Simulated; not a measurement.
PBE against CCSD(T) for hydrogen iodide. Each level is taken at its own relaxed geometries (where no basis is named, def2-TZVP with def2 ECPs; correlated levels with the program's default frozen cores; DFT functionals carry a dispersion term only where D3 is named).

The structure compared is the lowest at CCSD(T) among those that both levels reach and that pass the checks made (modes over 15 cm⁻¹, clear bonding, no singlet with degenerate open orbitals and, where defined, T1 under 0.022 for singlets or 0.03 for open shells and <S²> within 0.1 of the pure value). Its geometry at PBE:

```xyz
2

I      0.8116     0.0058    -0.0252
H     -0.8116    -0.0058     0.0252
```
Charge 0, spin multiplicity 1.

```
quantity                            HF/STO-3G    PBE  r2SCAN  r2SCANh  B3LYP (VWN5)   PBE0    MP2  CCSD(T)
----------------------------------  ---------  -----  ------  -------  ------------  -----  -----  -------
mean I–H bond of the singlet (Å)        1.596  1.624   1.611    1.607         1.616  1.610  1.596        ?
highest mode of the singlet (cm⁻¹)       2744   2256    2326     2349          2298   2344   2422        ?
```

Estimate the withheld CCSD(T) values from the levels shown.


- mean I–H bond of the singlet (Å), CCSD(T): 1.607
- highest mode of the singlet (cm⁻¹), CCSD(T): 2338

PBE − CCSD(T): mean I–H bond of the singlet (Å) +0.017; highest mode of the singlet (cm⁻¹) -81.

Singlets are restricted at MP2, CCSD(T). Singlets are unrestricted at HF/STO-3G, PBE, r2SCAN, r2SCANh, B3LYP (VWN5), PBE0. CCSD(T) started from a stationary point reached with r2SCANh/def2-TZVP with def2 ECPs; MP2 started from a stationary point reached with r2SCANh/def2-TZVP with def2 ECPs. Multiplicity 3 is left out (a loose contact at CCSD(T)). Multiplicity 5 is left out (unconverged or unlike at the two levels, or too high above the lowest end found). 

CCSD(T) is a level with limits of its own, so these are differences from it and not errors. Differences are taken before rounding.
Spin–orbit coupling is left out, which matters for heavy atoms.
HF/STO-3G: All electrons are treated without relativity.
CCSD(T): Frozen orbitals beyond the core potentials: 4.
Bonds are judged by distance (1.2 times the sum of covalent radii, 1.32 for bridging hydrogen, 1.5 where pieces are held stiffly; atoms across a flat four-ring of two O, N, S or halogen bridges, and doubly bridged s-block atoms, are not joined).
